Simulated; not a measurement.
Energy needed to pull apart CH$_{3}$BO$_{2}$ (SMILES BOC=O), singlet, into free ground-state atoms, from the structure below (displaced at random from a GFN2-xTB minimum); no zero-point or spin–orbit terms; open-shell atoms are treated unrestricted, in their ground-state multiplicity.

```
atom    x (Å)    y (Å)    z (Å)
  B1  -0.6355   1.0397  -0.0653
  O2   0.3834   0.1880   0.4323
  C3   0.6783  -1.1133   0.0940
  O4  -0.1267  -1.9144  -0.3261
  H5  -1.2328   0.7298  -1.0661
  H6  -0.7860   2.1246   0.4530
  H7   1.8407  -1.2518   0.3515
```

Program: an electronic-structure code. Basis: def2-TZVPP. Cores are frozen in the correlated methods. B3LYP uses VWN-RPA correlation.

```csv
method,atomization energy (eV)
PBE-D4,?
r2SCAN-D4,30.12
PBE0-D4,29.92
B3LYP-D4,29.96
CAM-B3LYP-D4,30.11
wB97M-V,30.02
HF,?
MP2,30.02
CCSD,28.43
CCSD(T),29.04
```

(1) What does HF give? (To be estimated.)

(2) What does PBE-D4 give? (Judge from chemistry; the value comes from the calculation.)

T1 diagnostic: at most 0.018.

Results:

(1) Computed: 21.10 eV, which is about 7.94 eV less than CCSD(T)/def2-TZVPP.

(2) Computed: 31.00 eV, which is about 1.97 eV more than CCSD(T)/def2-TZVPP.

In triple zeta the MP2 and coupled-cluster atomization energies are still short of their basis limit by a few kcal/mol a bond, whereas those of the functionals are nearly converged, so these differences are not deviations from converged CCSD(T).

For scale, one of the runs: CCSD(T)/def2-TZVPP forces, 166 basis functions (an equivalent command: `dft run in.yaml --threads 4`). The run took 110 s on 4 CPU threads (shared host), with 2.7 GiB of host memory at its peak.
